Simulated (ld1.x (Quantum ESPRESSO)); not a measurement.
**Building the TM potential for Am (Z = 95) (PBE, scalar-relativistic).**

The input file (ld1.x (Quantum ESPRESSO) 7.5):

```
&input
   title='Am', zed=95., rel=1, dft='PBE', iswitch=3,
   config='[Rn] 5f6 6d0 7s0 7p0',
   nld=4, rlderiv=2.20, eminld=-12.0, emaxld=5.0, deld=0.04
 /
 &inputp
   pseudotype=2, tm=.true., lloc=2,
   nlcc=.false.,
   file_pseudopw='Am.UPF', file_wfcaegen='ae.wfc', file_wfcncgen='nc.wfc', file_beta='beta', file_chi='chi'
 /
4
6S  1  0   2.00   0.00  1.95  1.95  0.0
6P  2  1   6.00   0.00  2.00  2.00  0.0
5F  4  3   6.00   0.00  0.90  0.90  0.0
5D  3  2  10.00   0.00  1.10  1.10  0.0
 &test
   configts(1)='5d10 5f6 6s2 6p6 6d0 7s0 7p0'
 /
```

Command:

```bash
ld1.x < Am.in > Am.out
```

The program printed (shortened: banner, matrices, multipoles, cross overlaps and the repeated all-electron block are left out):

```
Program LD1 v.7.5
     --------------------------- All-electron run ----------------------------

     Am
     scalar relativistic calculation

     atomic number is 95.00
     dft =PBE   lsd =0 sic =0 latt =0  beta=0.20 tr2=1.0E-14
     Exchange-correlation= PBE
                           (   1   4   3   4   0   0   0)
     mesh =1293 r(mesh) =  99.09937 a.u. xmin = -7.00 dx = 0.01250
     1 Ry =  13.60569312 eV, c = 137.03599908

     n l     nl                  e(Ry)          e(Ha)          e(eV)
     1 0     1S 1( 2.00)     -9238.0125     -4619.0063   -125689.5637
     2 0     2S 1( 2.00)     -1750.3289      -875.1644    -23814.4374
     2 1     2P 1( 6.00)     -1435.9026      -717.9513    -19536.4500
     3 0     3S 1( 2.00)      -447.9826      -223.9913     -6095.1135
     3 1     3P 1( 6.00)      -361.4507      -180.7253     -4917.7866
     4 0     4S 1( 2.00)      -117.7800       -58.8900     -1602.4779
     4 1     4P 1( 6.00)       -89.5760       -44.7880     -1218.7432
     3 2     3D 1(10.00)      -290.4887      -145.2444     -3952.3008
     5 0     5S 1( 2.00)       -28.0479       -14.0239      -381.6110
     5 1     5P 1( 6.00)       -19.1920        -9.5960      -261.1198
     4 2     4D 1(10.00)       -62.6056       -31.3028      -851.7932
     6 0     6S 1( 2.00)        -5.7146        -2.8573       -77.7509
     5 2     5D 1(10.00)       -10.2413        -5.1207      -139.3403
     4 3     4F 1(14.00)       -34.4866       -17.2433      -469.2136
     6 1     6P 1( 6.00)        -3.5802        -1.7901       -48.7104
     5 3     5F 1( 6.00)        -2.1720        -1.0860       -29.5510
     6 2     6D 1( 0.00)        -1.6870        -0.8435       -22.9531
     7 0     7S 1( 0.00)        -1.6857        -0.8428       -22.9351
     7 1     7P 1( 0.00)        -1.2104        -0.6052       -16.4686

     final scf error:  5.6E-15 reached in  45 iterations

     Etot =  -60777.840508 Ry,  -30388.920254 Ha, -826924.646635 eV

     Ekin =   72641.066804 Ry,   36320.533402 Ha,  988332.063062 eV
     Encl = -154743.392744 Ry,  -77371.696372 Ha,-2105391.114491 eV
     Eh   =   22323.749613 Ry,   11161.874806 Ha,  303730.086589 eV
     Exc  =    -999.264181 Ry,    -499.632090 Ha,  -13595.681795 eV

     normalization and overlap integrals

     s(1S/1S) =  1.000000  <r> =   0.0130  <r2> =    0.0002  r(max) =   0.0076
     s(2S/2S) =  1.000000  <r> =   0.0545  <r2> =    0.0035  r(max) =   0.0460
     s(2P/2P) =  1.000000  <r> =   0.0513  <r2> =    0.0032  r(max) =   0.0396
     s(3S/3S) =  1.000000  <r> =   0.1408  <r2> =    0.0227  r(max) =   0.1298
     s(3P/3P) =  1.000000  <r> =   0.1459  <r2> =    0.0247  r(max) =   0.1331
     s(4S/4S) =  1.000000  <r> =   0.3038  <r2> =    0.1041  r(max) =   0.2890
     s(4P/4P) =  1.000000  <r> =   0.3288  <r2> =    0.1227  r(max) =   0.3115
     s(3D/3D) =  1.000000  <r> =   0.1329  <r2> =    0.0206  r(max) =   0.1090
     s(5S/5S) =  1.000000  <r> =   0.6256  <r2> =    0.4372  r(max) =   0.5967
     s(5P/5P) =  1.000000  <r> =   0.7061  <r2> =    0.5593  r(max) =   0.6677
     s(4D/4D) =  1.000000  <r> =   0.3405  <r2> =    0.1333  r(max) =   0.3154
     s(6S/6S) =  1.000000  <r> =   1.3680  <r2> =    2.0875  r(max) =   1.2632
     s(5D/5D) =  1.000000  <r> =   0.8224  <r2> =    0.7677  r(max) =   0.7472
     s(4F/4F) =  1.000000  <r> =   0.3338  <r2> =    0.1300  r(max) =   0.2715
     s(6P/6P) =  1.000000  <r> =   1.6800  <r2> =    3.1625  r(max) =   1.5047
     s(5F/5F) =  1.000000  <r> =   1.2428  <r2> =    1.8689  r(max) =   0.9475
     s(6D/6D) =  1.000000  <r> =   2.4351  <r2> =    6.7191  r(max) =   2.0826
     s(7S/7S) =  1.000000  <r> =   3.1272  <r2> =   10.8344  r(max) =   2.9187
     s(7P/7P) =  1.000000  <r> =   3.8643  <r2> =   16.5676  r(max) =   3.6097

     ------------------------ End of All-electron run ------------------------

     --------------------- Generating NC pseudopotential ---------------------

      Generating local pot.: lloc=2, matching radius rcloc =   1.1000

      Wfc   6S  rcut= 1.956  Using Troullier-Martins method

      Wfc   6P  rcut= 2.006  Using Troullier-Martins method

      Wfc   5F  rcut= 0.901  Using Troullier-Martins method

     ------------------- End of pseudopotential generation -------------------

     Computing logarithmic derivative in   2.20316

       Warning: n=2, l=0 expected 1 nodes, found 2
       Setting wfc to zero for this iteration
       (This warning will only be printed once per wavefunction)

       Warning: n=3, l=1 expected 1 nodes, found 2
       Setting wfc to zero for this iteration
       (This warning will only be printed once per wavefunction)

     Computing logarithmic derivative in   2.20316
     Computing the partial wave expansion
     R is outside the sphere for l=    0 j= 0.00
     R is outside the sphere for l=    1 j= 0.00
       no projector for channel:   2
     R is outside the sphere for l=    3 j= 0.00

     ---------------------- Testing the pseudopotential ----------------------

     Am
     scalar relativistic calculation

     atomic number is 95.00   valence charge is 27.00
     dft =PBE   lsd =0 sic =0 latt =0  beta=0.20 tr2=1.0E-14
     mesh =1293 r(mesh) =  99.09937 xmin = -7.00 dx = 0.01250

     n l     nl             e AE (Ry)        e PS (Ry)    De AE-PS (Ry)
     3 2     5D   1(10.00)      -10.24132      -10.24142        0.00009
     4 3     5F   1( 6.00)       -2.17195       -2.17133       -0.00063
     1 0     6S   1( 2.00)       -5.71459       -5.71459        0.00000
     2 1     6P   1( 6.00)       -3.58015       -3.58016        0.00001
     4 2     6D   1( 0.00)       -1.68702       -1.69997        0.01295  !
     2 0     7S   1( 0.00)       -1.68570       -1.68570        0.00000
     3 1     7P   1( 0.00)       -1.21042       -1.21042        0.00000

     eps = 6.1E-15  iter = 20

     Etot =  -60777.840508 Ry,  -30388.920254 Ha, -826924.646635 eV
     Etotps =  -576.061885 Ry,    -288.030943 Ha,   -7837.721232 eV

     Ekin =     267.045788 Ry,     133.522894 Ha,    3633.343042 eV
     Encl =   -1264.609078 Ry,    -632.304539 Ha,  -17205.883038 eV
     Ehrt =     440.038596 Ry,     220.019298 Ha,    5987.030094 eV
     Ecxc =     -40.364900 Ry,     -20.182450 Ha,    -549.192444 eV
     Epseu=      21.827709 Ry,      10.913855 Ha,     296.981115 eV

     ---------------------- End of pseudopotential test ----------------------
```

Note: ghost states, extra bound levels that the all-electron valence spectrum of the same l lacks: s at -225.1 eV, p at -107.5 eV, s at -23.3 eV. A true bound ghost makes a file unfit for plane-wave use.

Generation and configuration tests took about 2.8 s on one core of a shared server CPU.

Transferability test of the new file with ld1.x, input:

```
&input
   title='Am', zed=95., rel=1, dft='PBE', iswitch=2,
   config='[Rn] 5f6 6d0 7s0 7p0'
 /
 &test
   file_pseudo='Am.UPF', nconf=8,
   configts(1)='5d10 5f6 6s2 6p6 6d0 7s0 7p0',
   configts(2)='5d10 5f7 6s2 6p6 6d0 7s2 7p0',
   configts(3)='5d10 5f7 6s2 6p6 6d0 7s1 7p0',
   configts(4)='5d10 5f7 6s2 6p6 6d0 7s0 7p0',
   configts(5)='5d10 5f7 6s2 6p6 6d1 7s0 7p0',
   configts(6)='5d10 5f7 6s2 6p6 6d0 7s1.5 7p0',
   configts(7)='5d10 5f5 6s2 6p6 6d0 7s0 7p0',
   configts(8)='5d10 5f7 6s2 6p6 6d0 7s1 7p1'
 /
```

```bash
ld1.x < Am.test.in > Am.test.out
```

Pseudopotential blocks of its output, shortened (energy terms left out; the distinct warnings before each block abridged to one line each):

```
     Warning: n=2, l=0 expected 1 nodes, found 2
     Warning: n=3, l=1 expected 1 nodes, found 2
     ---------------------- Testing the pseudopotential ----------------------

     n l     nl             e AE (Ry)        e PS (Ry)    De AE-PS (Ry)
     3 2     5D   1(10.00)      -10.24132      -10.24142        0.00009
     4 3     5F   1( 6.00)       -2.17195       -2.17133       -0.00063
     1 0     6S   1( 2.00)       -5.71459       -5.71459        0.00000
     2 1     6P   1( 6.00)       -3.58015       -3.58016        0.00001
     4 2     6D   1( 0.00)       -1.68702       -1.69997        0.01295  !
     2 0     7S   1( 0.00)       -1.68570       -1.68570        0.00000
     3 1     7P   1( 0.00)       -1.21042       -1.21042        0.00000

     eps = 9.5E-15  iter = 19

     Etot =  -60777.840508 Ry,  -30388.920254 Ha, -826924.646635 eV
     Etotps =  -576.061885 Ry,    -288.030942 Ha,   -7837.721226 eV

     ---------------------- End of pseudopotential test ----------------------

          BEWARE! Errors in PS-KS equations
     Warning: n=1, l=0 expected 0 nodes, found 1
     Warning: n=2, l=1 expected 0 nodes, found 2
     Warning: n=4, l=2 expected 1 nodes, found 0
     ---------------------- Testing the pseudopotential ----------------------

     n l     nl             e AE (Ry)        e PS (Ry)    De AE-PS (Ry)
     3 2     5D   1(10.00)       -8.17019       -9.15499        0.98479  !
     4 3     5F   1( 7.00)       -0.18590       -1.17738        0.99149  !
     1 0     6S   1( 2.00)       -3.73551       -4.73607        1.00056  !
     2 1     6P   1( 6.00)       -1.68010       -2.68219        1.00210  !
     4 2     6D   1( 0.00)       -0.08637       -0.08637        0.00000
     2 0     7S   1( 2.00)       -0.28493       -0.28493        0.00000
     3 1     7P   1( 0.00)       -0.06885       -0.06885        0.00000

     eps = 3.6E-15  iter = 39

     Etot =  -60780.850970 Ry,  -30390.425485 Ha, -826965.606051 eV
     Etotps =  -578.294604 Ry,    -289.147302 Ha,   -7868.098916 eV
     dEtot_ae =      -3.010462 Ry
     dEtot_ps =      -2.232719 Ry,   Delta E=      -0.777742 Ry

     ---------------------- End of pseudopotential test ----------------------

          BEWARE! Errors in PS-KS equations
     ---------------------- Testing the pseudopotential ----------------------

     n l     nl             e AE (Ry)        e PS (Ry)    De AE-PS (Ry)
     3 2     5D   1(10.00)       -8.62988       -9.15499        0.52510  !
     4 3     5F   1( 7.00)       -0.64718       -1.17738        0.53020  !
     1 0     6S   1( 2.00)       -4.20125       -4.73607        0.53482  !
     2 1     6P   1( 6.00)       -2.14589       -2.68219        0.53630  !
     4 2     6D   1( 0.00)       -0.49450       -0.37515       -0.11935  !
     2 0     7S   1( 1.00)       -0.66396       -0.66396        0.00000
     3 1     7P   1( 0.00)       -0.37358       -0.37358        0.00000

     eps = 3.4E-15  iter = 33

     Etot =  -60780.381205 Ry,  -30390.190602 Ha, -826959.214574 eV
     Etotps =  -578.388692 Ry,    -289.194346 Ha,   -7869.379052 eV
     dEtot_ae =      -2.540697 Ry
     dEtot_ps =      -2.326807 Ry,   Delta E=      -0.213889 Ry

     ---------------------- End of pseudopotential test ----------------------

          ---------------------- Testing the pseudopotential ----------------------

     n l     nl             e AE (Ry)        e PS (Ry)    De AE-PS (Ry)
     3 2     5D   1(10.00)       -9.16300       -9.15499       -0.00801  !
     4 3     5F   1( 7.00)       -1.17995       -1.17738       -0.00257
     1 0     6S   1( 2.00)       -4.74014       -4.73607       -0.00407
     2 1     6P   1( 6.00)       -2.68087       -2.68219        0.00133
     4 2     6D   1( 0.00)       -0.96748       -0.97579        0.00831  !
     2 0     7S   1( 0.00)       -1.08760       -1.08760        0.00000
     3 1     7P   1( 0.00)       -0.71826       -0.71826        0.00000

     eps = 4.5E-15  iter = 25

     Etot =  -60779.508336 Ry,  -30389.754168 Ha, -826947.338584 eV
     Etotps =  -577.724737 Ry,    -288.862368 Ha,   -7860.345480 eV
     dEtot_ae =      -1.667827 Ry
     dEtot_ps =      -1.662852 Ry,   Delta E=      -0.004976 Ry

     ---------------------- End of pseudopotential test ----------------------

          ---------------------- Testing the pseudopotential ----------------------

     n l     nl             e AE (Ry)        e PS (Ry)    De AE-PS (Ry)
     3 2     5D   1(10.00)       -8.55641       -8.54394       -0.01246  !
     4 3     5F   1( 7.00)       -0.57242       -0.56632       -0.00610  !
     1 0     6S   1( 2.00)       -4.12125       -4.11468       -0.00657  !
     2 1     6P   1( 6.00)       -2.07154       -2.06972       -0.00181
     4 2     6D   1( 1.00)       -0.44658       -0.45065        0.00407
     2 0     7S   1( 0.00)       -0.62705       -0.62705        0.00000
     3 1     7P   1( 0.00)       -0.35115       -0.35115        0.00000

     eps = 4.9E-15  iter = 18

     Etot =  -60780.206273 Ry,  -30390.103137 Ha, -826956.834507 eV
     Etotps =  -578.429282 Ry,    -289.214641 Ha,   -7869.931301 eV
     dEtot_ae =      -2.365765 Ry
     dEtot_ps =      -2.367397 Ry,   Delta E=       0.001632 Ry

     ---------------------- End of pseudopotential test ----------------------

          BEWARE! Errors in PS-KS equations
     ---------------------- Testing the pseudopotential ----------------------

     n l     nl             e AE (Ry)        e PS (Ry)    De AE-PS (Ry)
     3 2     5D   1(10.00)       -8.38969       -9.15499        0.76530  !
     4 3     5F   1( 7.00)       -0.40637       -1.17738        0.77101  !
     1 0     6S   1( 2.00)       -3.95796       -4.73607        0.77811  !
     2 1     6P   1( 6.00)       -1.90296       -2.68219        0.77924  !
     4 2     6D   1( 0.00)       -0.28084       -0.36509        0.08425  !
     2 0     7S   1( 1.50)       -0.46808       -0.46808        0.00000
     3 1     7P   1( 0.00)       -0.21377       -0.21377        0.00000

     eps = 1.6E-15  iter = 35

     Etot =  -60780.663474 Ry,  -30390.331737 Ha, -826963.055043 eV
     Etotps =  -578.426853 Ry,    -289.213426 Ha,   -7869.898256 eV
     dEtot_ae =      -2.822966 Ry
     dEtot_ps =      -2.364968 Ry,   Delta E=      -0.457998 Ry

     ---------------------- End of pseudopotential test ----------------------

          ---------------------- Testing the pseudopotential ----------------------

     n l     nl             e AE (Ry)        e PS (Ry)    De AE-PS (Ry)
     3 2     5D   1(10.00)      -11.45112      -11.46360        0.01248  !
     4 3     5F   1( 5.00)       -3.28177       -3.28609        0.00431
     1 0     6S   1( 2.00)       -6.78390       -6.79182        0.00792  !
     2 1     6P   1( 6.00)       -4.56179       -4.56009       -0.00170
     4 2     6D   1( 0.00)       -2.49376       -2.51337        0.01962  !
     2 0     7S   1( 0.00)       -2.34838       -2.34838        0.00000
     3 1     7P   1( 0.00)       -1.77347       -1.77347        0.00000

     eps = 3.8E-15  iter = 24

     Etot =  -60775.118787 Ry,  -30387.559394 Ha, -826887.615730 eV
     Etotps =  -573.342072 Ry,    -286.671036 Ha,   -7800.716285 eV
     dEtot_ae =       2.721721 Ry
     dEtot_ps =       2.719813 Ry,   Delta E=       0.001908 Ry

     ---------------------- End of pseudopotential test ----------------------

          BEWARE! Errors in PS-KS equations
     ---------------------- Testing the pseudopotential ----------------------

     n l     nl             e AE (Ry)        e PS (Ry)    De AE-PS (Ry)
     3 2     5D   1(10.00)       -8.28585       -9.15499        0.86914  !
     4 3     5F   1( 7.00)       -0.30273       -1.17738        0.87465  !
     1 0     6S   1( 2.00)       -3.85594       -4.73607        0.88013  !
     2 1     6P   1( 6.00)       -1.80009       -2.68219        0.88210  !
     4 2     6D   1( 0.00)       -0.17213       -0.21849        0.04636  !
     2 0     7S   1( 1.00)       -0.35712       -0.35712        0.00000
     3 1     7P   1( 1.00)       -0.12244       -0.12244        0.00000

     eps = 7.4E-15  iter = 37

     Etot =  -60780.625707 Ry,  -30390.312854 Ha, -826962.541194 eV
     Etotps =  -578.204297 Ry,    -289.102148 Ha,   -7866.870222 eV
     dEtot_ae =      -2.785199 Ry
     dEtot_ps =      -2.142412 Ry,   Delta E=      -0.642787 Ry

     ---------------------- End of pseudopotential test ----------------------
```
